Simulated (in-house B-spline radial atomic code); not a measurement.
Spin-orbit splittings of orbital energies (j = l + 1/2 less j = l - 1/2) and ratios of mean radii (lower j over upper j) along the 6-electron series, configuration [He] 2s2 2p2. Computed with an all-electron radial atomic-structure program (B-spline basis): Dirac-Hartree-Fock, average of the configuration, finite nuclei.

```csv
ion,Z,splitting of 2p (eV),radius ratio of 2p
Pb76+,82,2363.68,0.86603
Bi77+,83,2502.37,0.8622
Po78+,84,2647.98,0.8583
At79+,85,2800.86,0.85431
Rn80+,86,2961.26,0.85025
Fr81+,87,3129.64,0.8461
Ra82+,88,3306.32,0.84187
Ac83+,89,3491.74,0.83755
Th84+,90,3686.16,0.83314
Pa85+,91,3890.26,0.82864
U86+,92,4104.17,0.82405
Np87+,93,4328.79,0.81936
Pu88+,94,4564.14,0.81458
Am89+,95,4811.17,0.8097
Cm90+,96,5070.45,0.8047
Bk91+,97,5342.34,0.79961
Cf92+,98,5627.54,0.7944
Es93+,99,5926.83,0.78909
Fm94+,100,6240.82,0.78366
Md95+,101,6570.43,0.77811
```

(1) With what power of Z does the column «splitting of 2p (eV)» change over this range?

## Answers

(1) A fit of the logarithm of its size against log Z from Z = 82 to 101 has slope 4.90. An unscreened hydrogenic electron would give 4 at low Z; screening and relativity both raise the apparent power.

Timing: 20 timed runs behind this took 0.21 to 0.51 s of wall time each (median 0.35 s), on one thread (processor not recorded).
